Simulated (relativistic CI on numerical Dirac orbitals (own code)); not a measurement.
## Slater and spin-orbit integrals, Fr⁷³⁺

These numbers are calculated, not measured: Dirac-Coulomb-Breit CI, separate exchange-only KLI orbitals for each configuration, QED by a radiative potential, unscaled Slater integrals (own radial code, finite nucleus).

Slater integrals F^k, G^k are unscaled and averaged over j, outside the closed core [Ne]; ζ comes from projecting the Hamiltonian with its Breit term on Σ l·s of the shell.

- 3s2 3p2: F^2(3p,3p) = 653100, ζ(3p) = 4.2632e+06 cm⁻¹; <r>(3p) = 0.1477, <r^2>(3p) = 0.02539 (bohr units).
- 3s2 3p 3d: ζ(3p) = 4.2615e+06, F^2(3p,3d) = 662670, G^1(3p,3d) = 684550, G^3(3p,3d) = 462590, ζ(3d) = 554690 cm⁻¹; <r>(3p) = 0.1478, <r^2>(3p) = 0.02541, <r>(3d) = 0.1321, <r^2>(3d) = 0.0201 (bohr units).
- 3s 3p3: F^2(3p,3p) = 652960, G^1(3s,3p) = 838630, ζ(3p) = 4.2633e+06 cm⁻¹; <r>(3s) = 0.1485, <r^2>(3s) = 0.02532, <r>(3p) = 0.1477, <r^2>(3p) = 0.0254 (bohr units).

Averages of the first 10 configurations, taken without configuration mixing, which lowers the lowest level and can move excited configurations by several eV; other configurations of the list can lie among them:

```
Configuration  Parity  States  Average energy above the lowest level (eV)
      3s2 3p2    even      15                                      1054.3
    3s2 3p 3d     odd      60                                      1703.3
       3s 3p3     odd      40                                      1813.1
      3s2 3d2    even      45                                      2363.4
          3p4    even      15                                      2600.9
    3s 3p2 3d    even     300                                      2449.4
      3p2 3d2    even     675                                      3859.6
    3s 3p 3d2     odd     540                                      3096.9
       3p3 3d     odd     200                                      3224.7
    3s2 3d 4s    even      20                                      5657.9
```

The run behind this took 0.75 s of wall time on one thread (processor not recorded).
